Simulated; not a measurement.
Results at the PBE0-D4/def2-TZVP geometry: HOMO energy (PBE/def2-TZVPP) -6.03 eV; HOMO–LUMO gap (PBE0/def2-TZVPP) 7.87 eV; LUMO energy (PBE0/def2-TZVPP) 0.70 eV.

Each molecule was computed in one conformer, which needn't be the lowest.

(1) Which molecule gave them?
A. `[F][SnH2][C](F)(F)F`
B. `C[O][Sn]([CH3])([SH])[Cl]`
C. `C[CH2][SnH]([CH2]C)[CH2]C`
D. `[NH2][SnH2][NH2]`

Results:

(1) C. The others give `[F][SnH2][C](F)(F)F`: -7.65, 8.05, -1.09; `C[O][Sn]([CH3])([SH])[Cl]`: -6.36, 6.51, -1.22; `[NH2][SnH2][NH2]`: -5.68, 7.09, 0.01.

Wall-clock times of runs on species here: PBE0-D4/def2-TZVP vibrational analysis (2 runs), 24 to 55 s each. They ran on 2 to 4 threads of AMD EPYC 7R13 or AMD EPYC 9R45, plus one NVIDIA H100 GPU for one of the runs. Shared hosts and GPUs; development build.
